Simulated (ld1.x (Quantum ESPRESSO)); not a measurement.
# Al (Z = 13) PAW: all-electron and pseudo phase curves

Al (Z = 13), PAW, made with ld1.x (Quantum ESPRESSO) 7.5 (LDA (PZ), non-relativistic). Core [Ne], reference 3s1 3p2. Waves: 3s (bound): rcut 1.90, rcutus 2.20 bohr; 3s channel at 2.8 Ry: rcut 1.90, rcutus 2.20 bohr; 3p (bound): rcut 1.55, rcutus 2.15 bohr; 3p channel at 1.3 Ry: rcut 1.55, rcutus 2.15 bohr; 3d channel at 0.05 Ry: rcut 1.90, rcutus 2.30 bohr. Local part: all-electron potential smoothed inside 1.90 bohr (lloc = -1). Core correction: Bessel-smoothed model core, default radius (core density twice the valence density). Augmentation charge: PSQ, inside the norm-conserving radii.

The phase is arctan(r·u′/u) with u = r·R(r), unwrapped; energies in Ry, scanned from -3 to 5 Ry. A pole is an energy at which the radial function vanishes at the test radius. The pseudo phase is shifted by a multiple of π to meet the all-electron one at the reference energy, and phase errors are pseudo minus all-electron; the curves can meet again beyond the range given. Levels narrower than the energy grid can be missing from the lists of poles.

```
channel  radius (bohr)  reference energy (Ry)  poles, all-electron  poles, pseudo  unbroken range about the reference energy with phases within 0.05 rad  phase error 1 Ry above the reference energy (rad)
      s           2.50                  -0.63                 0.88           0.87                                                        the whole range                                             -0.000
      p           2.50                  -0.25                 1.67           1.67                                                              below 4.2                                             -0.000
      d           2.50                   0.05                 2.40           2.49                                                              below 3.6                                             +0.009
```

Phases in the p channel:

| E (Ry) | all-electron | pseudo |
| --- | --- | --- |
| -3.00 | 1.310 | 1.309 |
| -2.76 | 1.295 | 1.295 |
| -2.52 | 1.278 | 1.278 |
| -2.28 | 1.258 | 1.257 |
| -2.04 | 1.233 | 1.232 |
| -1.80 | 1.201 | 1.201 |
| -1.56 | 1.160 | 1.160 |
| -1.32 | 1.105 | 1.104 |
| -1.08 | 1.025 | 1.025 |
| -0.84 | 0.901 | 0.901 |
| -0.60 | 0.693 | 0.693 |
| -0.36 | 0.315 | 0.315 |
| -0.12 | -0.268 | -0.268 |
| 0.12 | -0.792 | -0.792 |
| 0.36 | -1.101 | -1.101 |
| 0.60 | -1.275 | -1.275 |
| 0.84 | -1.382 | -1.382 |
| 1.08 | -1.456 | -1.456 |
| 1.32 | -1.510 | -1.510 |
| 1.56 | -1.553 | -1.553 |
| 1.80 | -1.589 | -1.590 |
| 2.04 | -1.622 | -1.622 |
| 2.28 | -1.651 | -1.652 |
| 2.52 | -1.681 | -1.682 |
| 2.76 | -1.711 | -1.712 |
| 3.00 | -1.744 | -1.746 |
| 3.24 | -1.781 | -1.785 |
| 3.48 | -1.825 | -1.833 |
| 3.72 | -1.882 | -1.896 |
| 3.96 | -1.958 | -1.985 |
| 4.20 | -2.070 | -2.124 |
| 4.44 | -2.250 | -2.370 |
| 4.68 | -2.563 | -2.831 |
| 4.92 | -3.078 | -3.484 |

The calculation behind this took 0.67 s of wall time on one thread (processor not recorded).
